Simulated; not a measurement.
The darmstadtium anion Ds-, configuration [Rn] 5f14 6d9 7s2.

All-electron calculation, scalar-relativistic Kohn-Sham, LDA (Slater exchange, VWN5 correlation), spin-polarised, spherical densities, point nucleus; open shells are filled with parallel spins first (spin-orbit coupling, left out, can overturn this in heavy ions); hard spherical wall at 15 bohr. Program: a radial shooting solver on a logarithmic mesh with Libxc functionals.

Energy parts (Ry):
total: -89560.4343
kinetic: 118567.2966
electron-nucleus: -238965.3563
Hartree: 32117.7666
exchange-correlation: -1280.1412

Orbitals (lengths in bohr, moments of r in powers of bohr; r(max) is where P^2 peaks):
| orbital | occ. | eigenvalue (Ry) | <r^2> | r(max) | <r> |
|---|---|---|---|---|---|
| 1s up | 1 | -13530.28 | 0.0001481 | 0.005471 | 0.01008 |
| 1s down | 1 | -13530.28 | 0.0001481 | 0.005471 | 0.01008 |
| 2s up | 1 | -2729.784 | 0.002162 | 0.03533 | 0.04239 |
| 2s down | 1 | -2729.782 | 0.002162 | 0.03533 | 0.04239 |
| 2p up | 3 | -2063.014 | 0.002234 | 0.03266 | 0.04257 |
| 2p down | 3 | -2063.012 | 0.002234 | 0.03266 | 0.04257 |
| 3s up | 1 | -726.5752 | 0.01408 | 0.1022 | 0.1106 |
| 3s down | 1 | -726.5741 | 0.01408 | 0.1022 | 0.1106 |
| 3p up | 3 | -548.6151 | 0.01681 | 0.1106 | 0.1202 |
| 3p down | 3 | -548.6141 | 0.01681 | 0.1106 | 0.1202 |
| 3d up | 5 | -439.3103 | 0.01432 | 0.09152 | 0.1108 |
| 3d down | 5 | -439.3087 | 0.01432 | 0.09152 | 0.1108 |
| 4s up | 1 | -204.4665 | 0.06305 | 0.2266 | 0.2363 |
| 4s down | 1 | -204.4646 | 0.06305 | 0.2266 | 0.2363 |
| 4p up | 3 | -146.9975 | 0.07967 | 0.2533 | 0.2649 |
| 4p down | 3 | -146.9957 | 0.07967 | 0.2533 | 0.2649 |
| 4d up | 5 | -105.4130 | 0.08591 | 0.2560 | 0.2735 |
| 4d down | 5 | -105.4109 | 0.08591 | 0.2560 | 0.2735 |
| 4f up | 7 | -66.17274 | 0.07809 | 0.2159 | 0.2602 |
| 4f down | 7 | -66.17080 | 0.07809 | 0.2159 | 0.2602 |
| 5s up | 1 | -51.33375 | 0.2448 | 0.4526 | 0.4679 |
| 5s down | 1 | -51.32982 | 0.2448 | 0.4526 | 0.4679 |
| 5p up | 3 | -32.30942 | 0.3295 | 0.5186 | 0.5419 |
| 5p down | 3 | -32.30564 | 0.3295 | 0.5186 | 0.5418 |
| 5d up | 5 | -17.30854 | 0.4270 | 0.5716 | 0.6139 |
| 5d down | 5 | -17.30431 | 0.4269 | 0.5716 | 0.6138 |
| 6s up | 1 | -8.29113 | 1.049 | 0.9069 | 0.9700 |
| 6s down | 1 | -8.27478 | 1.047 | 0.9065 | 0.9693 |
| 5f up | 7 | -3.57566 | 0.6621 | 0.6401 | 0.7526 |
| 5f down | 7 | -3.56749 | 0.6607 | 0.6400 | 0.7519 |
| 6p up | 3 | -3.37428 | 1.694 | 1.108 | 1.229 |
| 6p down | 3 | -3.34608 | 1.691 | 1.107 | 1.227 |
| 7s up | 1 | -0.12625 | 9.035 | 2.236 | 2.787 |
| 7s down | 1 | -0.10354 | 9.344 | 2.248 | 2.829 |
| 6d up | 5 | 0.07420 | 5.144 | 1.496 | 2.036 |
| 6d down | 4 | 0.10567 | 5.425 | 1.496 | 2.074 |
| 7p up | 0 | 0.23852 | 75.48 | 8.986 | 8.254 |
| 7p down | 0 | 0.23926 | 76.76 | 9.051 | 8.341 |
| 7d up | 0 | 0.30674 | 103.1 | 10.41 | 9.926 |
| 7d down | 0 | 0.30676 | 103.1 | 10.42 | 9.920 |
| 6f down | 0 | 0.37113 | 112.3 | 10.87 | 10.43 |
| 6f up | 0 | 0.37144 | 112.4 | 10.88 | 10.43 |

The highest occupied level is 6d down at 1.438 eV. The pressure on the wall is 0.000288 GPa. Spin moment in Bohr magnetons: 1. The density falls to 0.001 e/bohr^3 at r = 4.84 bohr.

Timing: the calculation behind this needed 0.58 s (wall time) on one thread (processor not recorded).
